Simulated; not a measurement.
A set of 12 reactions (ligand exchange), with CCSD(T)/CBS values in kJ/mol:

| reaction | ΔE |
| --- | --- |
| `BN([SiH3])[SiH2][SiH3]` + `N[SiH2][SiH2]Cl` → `[SiH3]N[SiH2][SiH2]Cl` + `BN([SiH3])[SiH3]` | -54.3 |
| `BN([SiH3])[SiH2][SiH3]` + `[OH][Ge][OH]` → `[OH][Ge][O][SiH3]` + `BN([SiH3])[SiH3]` | -107.4 |
| `C[O][Zr]1234([CH3])([N](C)C)[C@H]5[C@@H]1[C@@H]2[C@@H]3[C@H]54` + HCl → `C[N](C)[Zr]1234([CH3])([Cl])[C@H]5[C@@H]1[C@@H]2[C@@H]3[C@H]54` + CH₃OH | -45.4 |
| `C[SiH2]C[SiH2]F` + HCl → `C[SiH2]C[SiH2]Cl` + H–F | 33.9 |
| `BN([SiH3])[SiH2][SiH3]` + `[OH][In]([OH])[OH]` → `[OH][In]([OH])[O][SiH3]` + `BN[SiH2][SiH3]` | -57.4 |
| `C[SiH2]C[SiH2]F` + `CC[SeH]` → `CC[Se][SiH2]C` + `C[SiH2]F` | -60.2 |
| `C[Si](F)(Cl)I` + HCl → `F[Si](Cl)(Cl)I` + CH₄ | -79.9 |
| `C[SiH2]C[SiH2]F` + `CCO` → `CCO[SiH2]C` + `C[SiH2]F` | -89.2 |
| `BN([SiH3])[SiH2][SiH3]` + HCl → `BN([SiH3])[SiH2]Cl` + SiH₄ | -108.8 |
| `C[SiH2]C[SiH2]F` + `CBS` → `CBS[SiH2]C` + `C[SiH2]F` | -52.5 |
| `C[O][Zr]1234([CH3])([N](C)C)[C@H]5[C@@H]1[C@@H]2[C@@H]3[C@H]54` + `CNC` → `C[O][Zr]1234([N](C)C)([N](C)C)[C@H]5[C@@H]1[C@@H]2[C@@H]3[C@H]54` + CH₄ | -104.1 |
| `C[Si](F)(Cl)I` + `[OH][AlH2]` → `C[Si](F)(Cl)[O][AlH2]` + HI | -57.5 |

Computed with an electronic-structure code on PBE0-D4/def2-TZVP structures; ΔE is electronic, products minus reactants. CBS: MP2 limit from def2 TZ/QZ plus the TZ coupled-cluster correction, frozen cores. This one scheme is used for every species. DFT in def2-TZVPP. B3LYP here is the variant with VWN-RPA as its local correlation; programs differ in this. def2 core potentials past Kr. For Ge, I, In, Se, Zr outer-core shells are correlated without core-valence functions, which leaves a few kJ/mol of doubt a bond. Scalar relativity is left out up to krypton. Each species was taken in one conformer, which may not be the lowest. Close contacts that the SMILES don't draw, and that count in the energies: H···Zr 2.69 Å in `C[O][Zr]1234([CH3])([N](C)C)[C@H]5[C@@H]1[C@@H]2[C@@H]3[C@H]54`; H···Zr 2.55 Å in `C[N](C)[Zr]1234([CH3])([Cl])[C@H]5[C@@H]1[C@@H]2[C@@H]3[C@H]54`; H···Zr 2.67 Å in `C[O][Zr]1234([N](C)C)([N](C)C)[C@H]5[C@@H]1[C@@H]2[C@@H]3[C@H]54`.

Give the mean, mean absolute and largest difference (level minus CCSD(T)/CBS, kJ/mol) for: r2SCAN-D4, B3LYP-D4, ωB97X-V, B2PLYP, PBE, r2SCAN, MP2/def2-TZVPP, SCS-MP2/def2-TZVPP, CCSD/def2-TZVPP, CCSD(T)/def2-TZVPP, MP2/def2-QZVPP, HF/CBS(def2), MP2/CBS(def2), CCSD/CBS(def2). (An estimate is asked.)

The program gave:
```csv
level,mean,mean absolute,largest
r2SCAN-D4,0.7,2.5,7.5
B3LYP-D4,-0.2,2.6,6.3
ωB97X-V,1.2,2.2,4.1
B2PLYP,-1.5,4.2,7.5
PBE,8.3,8.6,24.8
r2SCAN,0.9,2.5,8.1
MP2/def2-TZVPP,-3.5,4.0,-9.3
SCS-MP2/def2-TZVPP,-3.9,5.0,-14.8
CCSD/def2-TZVPP,-0.1,4.4,-14.1
CCSD(T)/def2-TZVPP,0.5,2.9,-9.9
MP2/def2-QZVPP,-3.9,5.3,-9.7
HF/CBS(def2),-9.5,16.4,-34.5
MP2/CBS(def2),-4.0,6.2,11.5
CCSD/CBS(def2),-0.7,2.4,5.7
```

The largest T1 diagnostic in the set is 0.017, for `[OH][In]([OH])[OH]` (customary mark 0.02).

CCSD(T)/CBS is a level of theory with its own doubt, and the functionals carry their triple-zeta basis error, so these figures describe this set and don't rank the functionals.

Wall times of runs on species here (2 to 34 atoms): PBE0-D4/def2-TZVPP single point (33 runs), 0.15 to 15 s each on 2 to 11 threads, plus one NVIDIA H100 GPU for 6 of the runs; B3LYP-D4/def2-TZVPP single point (33 runs), 0.25 to 15 s each on 2 to 11 threads, plus one NVIDIA H100 GPU for 6 of the runs; wB97X-V/def2-TZVPP single point (33 runs), 0.4 to 16 s each on 2 to 11 threads, plus one NVIDIA H100 GPU for 6 of the runs; MP2/def2-QZVPP single point (25 runs), 4.3 to 62 s each on 2 to 11 threads, plus one NVIDIA H100 GPU for 6 of the runs; PBE0-D4/def2-TZVP relaxation (33 runs), 0.65 s to 4.5 min each on 2 to 11 threads, plus one NVIDIA H100 GPU for 6 of the runs; PBE0-D4/def2-TZVP vibrational analysis (26 runs), 1.2 s to 5.3 min each on 2 to 4 threads. They ran on various AMD EPYC, Arm Neoverse and Intel Xeon processors (where recorded). Some hosts and some GPUs were shared with other jobs. The program was a development build.
